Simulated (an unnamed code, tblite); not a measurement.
Spin states of NiBr2(CNMe)2 (C4H6Br2N2Ni), formally d⁸, each relaxed with PBE-D4/def2-SVP in the unnamed code. Electronic energies in the gas phase.

The xTB rows come from tblite. Correlated methods freeze 29 core orbitals; core or outer-core shells of Ni, Br are correlated, in sets that lack core-valence functions.

Singlet geometry:

```xyz
15

Ni   -0.0095    0.0138   -0.0239
Br   -1.1603   -1.6478    1.1276
Br    1.1450    1.6750   -1.1722
C     0.7699   -1.2503   -1.0567
N     1.2757   -2.0766   -1.7276
C     1.8892   -3.0705   -2.5115
H     1.5618   -2.9843   -3.5679
H     1.6194   -4.0789   -2.1363
H     2.9923   -2.9586   -2.4763
C    -0.7853    1.2700    1.0213
N    -1.2909    2.0864    1.7044
C    -1.8807    3.0559    2.5356
H    -2.7095    3.5661    2.0033
H    -1.1296    3.8179    2.8281
H    -2.2875    2.5819    3.4522
```

Triplet geometry:

```csv
atom,x (Å),y (Å),z (Å)
Ni1,0.5884,1.0478,-1.1083
Br2,0.5945,3.2730,-0.3983
Br3,1.2627,0.0380,-3.1038
C4,-1.1874,0.5185,-0.9178
N5,-2.3314,0.2348,-0.8646
C6,-3.7059,-0.0735,-0.8390
H7,-4.1418,0.0446,-1.8521
H8,-4.2398,0.6032,-0.1410
H9,-3.8602,-1.1208,-0.5082
C10,1.5680,0.1571,0.2019
N11,2.2589,-0.3663,1.0025
C12,3.1210,-0.9666,1.9412
H13,4.1769,-0.8283,1.6310
H14,2.9142,-2.0538,2.0152
H15,2.9820,-0.5077,2.9413
```

Run but left out: HF/STO-3G (triplet: ⟨S²⟩ 2.97, where a pure state has 2.00).

Only these spin states were relaxed.

```json
{"level": "GFN2-xTB", "triplet − singlet (kcal/mol)": "25.2", "lowest of these": "singlet", "remarks": "–"}
{"level": "PBE-D4/def2-TZVP", "triplet − singlet (kcal/mol)": "17.3", "lowest of these": "singlet", "remarks": "restricted singlet, untested (singlet)"}
{"level": "revPBE-D4/def2-TZVP", "triplet − singlet (kcal/mol)": "16.4", "lowest of these": "singlet", "remarks": "restricted singlet, untested (singlet)"}
{"level": "r2SCAN-D4/def2-TZVP", "triplet − singlet (kcal/mol)": "8.8", "lowest of these": "singlet", "remarks": "restricted singlet, untested (singlet)"}
{"level": "B97M-V/def2-TZVP", "triplet − singlet (kcal/mol)": "7.7", "lowest of these": "singlet", "remarks": "restricted singlet, untested (singlet)"}
{"level": "PBE0-D4/def2-TZVP", "triplet − singlet (kcal/mol)": "7.7", "lowest of these": "singlet", "remarks": "restricted singlet, untested (singlet)"}
{"level": "ωB97X-V/def2-TZVP", "triplet − singlet (kcal/mol)": "9.1", "lowest of these": "singlet", "remarks": "restricted singlet, untested (singlet)"}
{"level": "RPA@PBE/def2-TZVP", "triplet − singlet (kcal/mol)": "11.1", "lowest of these": "singlet", "remarks": "restricted singlet, untested (singlet)"}
```

| state | donor atoms | mean metal–ligand distance (Å) | range (Å) | Mulliken spin on the metal (PBE0) |
| --- | --- | --- | --- | --- |
| singlet | 4 | 2.068 | 1.81–2.33 | 0 |
| triplet | 4 | 2.099 | 1.86–2.34 | 1.52 |

⟨S²⟩ at PBE0-D4/def2-TZVP: singlet 0.00 (pure 0.00), triplet 2.01 (pure 2.00).

Change of the triplet − singlet gap on mixing in exact exchange, in kcal/mol: PBE to PBE0 (25 % exact exchange) -9.6.

The xTB methods have no term that favours high spin, so they put low spin too low.

Time and hardware: inputs of 15 atoms, wall time on 2 threads of AMD EPYC 7R13, plus one NVIDIA H100 GPU. For example: revPBE-D4/def2-TZVP single point in the unnamed code (2 runs), 4.4 to 10 s each on one NVIDIA H100 GPU, with 2 threads; PBE0-D4/def2-TZVP single point in the unnamed code (2 runs), 8 to 11 s each on one NVIDIA H100 GPU, with 2 threads; r2SCAN-D4/def2-TZVP single point in the unnamed code (2 runs), 6 to 13 s each on one NVIDIA H100 GPU, with 2 threads; wB97X-V/def2-TZVP single point in the unnamed code (2 runs), 10 to 16 s each on one NVIDIA H100 GPU, with 2 threads; PBE-D4/def2-SVP relaxation in the unnamed code (2 runs), 22 to 42 s each on one NVIDIA H100 GPU, with 2 threads. The hosts and some GPUs were shared, so the times are rough. The unnamed code was a development build.
